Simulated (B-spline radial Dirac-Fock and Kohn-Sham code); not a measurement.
## Muonic X-ray lines of ²⁵¹Cf

Nucleus: ²⁵¹Cf, Fermi distribution (skin thickness 2.3 fm), rms radius 5.8435 fm (empirical formula).

These are calculated numbers from an atomic code on a B-spline grid; the model is the Dirac equation of a negative muon with reduced mass in the field of a spherical finite nucleus, with the Uehling potential to all orders; nuclear polarisation, deformation, hyperfine structure, self-energy, higher-order vacuum polarisation, relativistic recoil and electron screening are left out. For strongly deformed nuclei the low levels mix with nuclear rotations, which this model lacks.

```
    transition  energy (keV)  point nucleus, no QED (keV)
 2p3/2 → 1s1/2          6882                        24810
 2p1/2 → 1s1/2          6616                        23520
 3p3/2 → 1s1/2         10370                        28650
 3d5/2 → 2p3/2          3370                         3938
 3d3/2 → 2p1/2          3552                         5134
 4f7/2 → 3d5/2          1345                         1343
 4f5/2 → 3d3/2          1410                         1418
 5g9/2 → 4f7/2         619.1                        615.8
6h11/2 → 5g9/2         334.4                        333.0
```

The 2p fine-structure splitting is 265.7 keV, and 2s lies 1864 keV above 2p1/2.
